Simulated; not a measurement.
Species: Bh X. Configuration: [Rn] 5f(5/2: 6, 7/2: 6) (the NIST ground configuration).

Method: Dirac Kohn-Sham, LDA (Slater exchange, Perdew-Wang correlation), spin-unpolarised, spherical densities, finite nucleus; Fermi nuclear charge, rms radius 5.97 fm (estimated from 0.836 A^(1/3) + 0.57 fm); computed with a radial shooting solver on a logarithmic mesh with Libxc functionals.

Energy parts (Ry):
| part | energy |
|---|---|
| total | -83503.9624 |
| kinetic | 113581.1148 |
| electron-nucleus | -225113.6616 |
| Hartree | 29258.8455 |
| exchange-correlation | -1230.2610 |

Orbitals (lengths in bohr, moments of r in powers of bohr; <r^-3> diverges for s and p1/2; r(max) is where P^2 peaks; r(90%) holds 90 % of the orbital's charge):
\begin{tabular}{lrrrrrr}
orbital & occ. & eigenvalue (Ry) & <r^-3> & <r> & r(max) & r(90%) \\ \hline
1s1/2 & 2 & -12440.87 & - & 0.01071 & 0.005951 & 0.0202 \\
2s1/2 & 2 & -2480.676 & - & 0.04397 & 0.03782 & 0.0707 \\
2p1/2 & 2 & -2412.273 & - & 0.03456 & 0.02539 & 0.0600 \\
2p3/2 & 4 & -1796.270 & 62050 & 0.04706 & 0.03653 & 0.0767 \\
3s1/2 & 2 & -663.0633 & - & 0.1158 & 0.1081 & 0.172 \\
3p1/2 & 2 & -630.0496 & - & 0.1075 & 0.09878 & 0.164 \\
3p3/2 & 4 & -482.6962 & 16490 & 0.1298 & 0.1205 & 0.195 \\
3d3/2 & 4 & -430.6506 & 2979 & 0.1109 & 0.09141 & 0.173 \\
3d5/2 & 6 & -404.0289 & 2063 & 0.1171 & 0.09685 & 0.181 \\
4s1/2 & 2 & -191.2572 & - & 0.2488 & 0.2394 & 0.357 \\
4p1/2 & 2 & -175.3841 & - & 0.2446 & 0.2338 & 0.355 \\
4p3/2 & 4 & -134.1576 & 4721 & 0.2861 & 0.2741 & 0.412 \\
4d3/2 & 4 & -109.2339 & 827.6 & 0.2781 & 0.2601 & 0.411 \\
4d5/2 & 6 & -102.2592 & 553.5 & 0.2894 & 0.2708 & 0.426 \\
4f5/2 & 6 & -69.43668 & 148.2 & 0.2695 & 0.2228 & 0.412 \\
4f7/2 & 8 & -67.42427 & 135.4 & 0.2748 & 0.2273 & 0.419 \\
5s1/2 & 2 & -54.54075 & - & 0.4963 & 0.4799 & 0.699 \\
5p1/2 & 2 & -47.63234 & - & 0.5065 & 0.4859 & 0.719 \\
5p3/2 & 4 & -36.16618 & 1307 & 0.5896 & 0.5632 & 0.836 \\
5d3/2 & 4 & -26.03619 & 203.9 & 0.6295 & 0.5865 & 0.909 \\
5d5/2 & 6 & -24.35703 & 133.6 & 0.6553 & 0.6092 & 0.946 \\
5f5/2 & 6 & -12.60229 & 25.14 & 0.7813 & 0.6716 & 1.18 \\
5f7/2 & 6 & -12.27255 & 22.60 & 0.7979 & 0.6846 & 1.20 \\
6s1/2 & 2 & -16.57129 & - & 1.017 & 0.9622 & 1.43 \\
6p1/2 & 2 & -14.14246 & - & 1.084 & 1.014 & 1.53 \\
6p3/2 & 4 & -11.66782 & 278.8 & 1.264 & 1.187 & 1.77 \\
\end{tabular}

The highest occupied level is 6p3/2 at -158.75 eV. For comparison, the ionisation energy in NIST's Atomic Spectra Database is 178 eV (theoretical). In exact Kohn-Sham theory the highest level is minus the ionisation energy, but local and semilocal functionals leave it too shallow, through self-interaction and a potential that decays too fast; potentials with the right tail come closer. Summed over all electrons, <r^2> = 31.19 bohr^2, which gives a Langevin (diamagnetic) susceptibility term of -24.7 x 10^-6 cm^3/mol. The density falls to 0.001 e/bohr^3 at r = 2.55 bohr. The electron density at the nucleus is 2.234e+07 e/bohr^3.

Beside tabulated values, note that spin-unpolarised runs miss the spin-polarisation part of the exchange energy of open shells.

Time and hardware: the run behind this took 0.17 s of wall time on one thread (processor not recorded).
